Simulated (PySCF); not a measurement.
## NMR parameters of Mo(CS)(CO)5

Mo(CS)(CO)5, C6MoO5S, point group C4v.

Geometry:
| atom | x (Å) | y (Å) | z (Å) |
| --- | --- | --- | --- |
| Mo1 | 0.005 | -0.004 | -0.048 |
| C2 | -0.018 | -0.015 | 1.954 |
| S3 | -0.041 | -0.024 | 3.502 |
| C4 | 0.021 | 0.010 | -2.134 |
| O5 | 0.028 | 0.019 | -3.274 |
| C6 | 2.060 | -0.001 | 0.002 |
| O7 | 3.200 | 0.000 | 0.052 |
| C8 | -2.051 | -0.008 | -0.040 |
| O9 | -3.191 | -0.013 | -0.015 |
| C10 | 0.001 | 2.052 | -0.004 |
| O11 | -0.002 | 3.191 | 0.044 |
| C12 | 0.008 | -2.060 | -0.027 |
| O13 | 0.010 | -3.200 | 0.009 |

GIAO calculations in PySCF on the PBE0-D3(BJ)/def2-SVP structure: isolated species, scalar relativity only through the core potential, equivalent atoms averaged; basis pcSseg-1 (def2-TZVP on Mo).

(1) Give the isotropic shieldings (ppm) with PBE0, wB97X-D.

(2) And the chemical shifts, against references computed in the same way?

(3) Which part of the shielding of S3 depends on the functional?

## Answers

(1) 
```
             atoms             environment    PBE0  wB97X-D
                S3      sulfur bonded to C     117       96
                O5      oxygen bonded to C  -100.1   -102.6
     O7/O9/O11/O13      oxygen bonded to C   -91.6    -93.7
                C2  carbon bonded to Mo, S  -159.0   -174.3
     C6/C8/C10/C12  carbon bonded to Mo, O   -31.2    -33.2
                C4  carbon bonded to Mo, O   -31.1    -33.5
HOMO–LUMO gap (eV)                       –    4.68     7.78
```

(2) 
```tsv
atoms	nucleus, reference	PBE0	wB97X-D
S3	³³S, CS2	379	398
O5	¹⁷O, H2O	434.6	435.7
O7/O9/O11/O13	¹⁷O, H2O	426.1	426.8
C2	¹³C, TMS	343.4	358.9
C6/C8/C10/C12	¹³C, TMS	215.6	217.7
C4	¹³C, TMS	215.5	218.0
```

(3) Diamagnetic: PBE0 1059, wB97X-D 1059 ppm; paramagnetic: PBE0 -942, wB97X-D -964 ppm. The diamagnetic part, set mainly by inner electrons, hardly moves; the paramagnetic part goes with low-lying magnetically allowed excitations and carries the spread.

Mo is described by an effective core potential, so it has no shielding of its own here; spin–orbit effects on the atoms bonded to it, which can be large, are absent, and the values of these neighbours are rough. Unscaled 17O shifts of doubly bonded oxygen tend to come out too high, by tens of ppm or more. Experimental scales use liquid or dissolved standards, which lie at an offset from isolated H2O (liquid H2O: subtract about 36 ppm).

Wall time of the runs with 13 atoms in the input: wB97X-D/pcSseg-1 Mo:def2-TZVP NMR shielding, 84 s; PBE0/pcSseg-1 Mo:def2-TZVP NMR shielding, 88 s. They ran on one thread of Arm Neoverse V1. The times give a sense of scale, and aren't a controlled comparison. The hosts were shared with other jobs, which can slow a run.
